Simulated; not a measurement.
C2H4FNOSi can be A, `FC1([SiH3])N=CO1`, or B, `OC(F)=C=N[SiH3]`.

Calculated with an electronic-structure code (gas phase, PBE0-D4/def2-TZVP geometries, no zero-point term in ΔE). CBS: MP2 limit from def2 TZ/QZ plus the TZ coupled-cluster correction, frozen cores. DFT in def2-TZVPP. B3LYP here is the variant with VWN-RPA as its local correlation; programs differ in this. Each species was taken in one conformer, which may not be the lowest.

Q: Which isomer does CCSD(T)/CBS put lower? Give the gap. (Estimate.)

A: the program gave: B, by 5.6 kJ/mol.

Q: Give E(B) − E(A) in kJ/mol with HF/def2-TZVPP, B3LYP-D4, ωB97M-V, PBE0-D4, PBE-D4, B2PLYP, B3LYP. (An estimate is asked.)

A: the program gave: HF/def2-TZVPP -27.1, B3LYP-D4 -32.8, ωB97M-V -7.0, PBE0-D4 -9.0, PBE-D4 -15.0, B2PLYP -23.6, B3LYP -37.6. None reverses the order clearly.

Largest T1 diagnostic: 0.015.

The D4 term adds +4.7 kJ/mol with B3LYP and +2.2 kJ/mol with PBE0; it sums over pairs of atoms, weighted by their polarisabilities, and B3LYP, whose exchange is more repulsive, gets the larger term. From PBE to PBE0 (25 % exact exchange), in def2-TZVPP and without D4, E(B) − E(A) moves by +6.6 kJ/mol.

Wall-clock times of runs on species here (10 atoms): PBE-D4/def2-TZVPP single point (2 runs), 1.1 to 2 s each; CCSD(T)/def2-TZVPP single point (2 runs), 60 s to 3 min each. They ran on 4 threads of AMD EPYC 9R45 or Arm Neoverse V2. The hosts were shared, and the program was a development build.
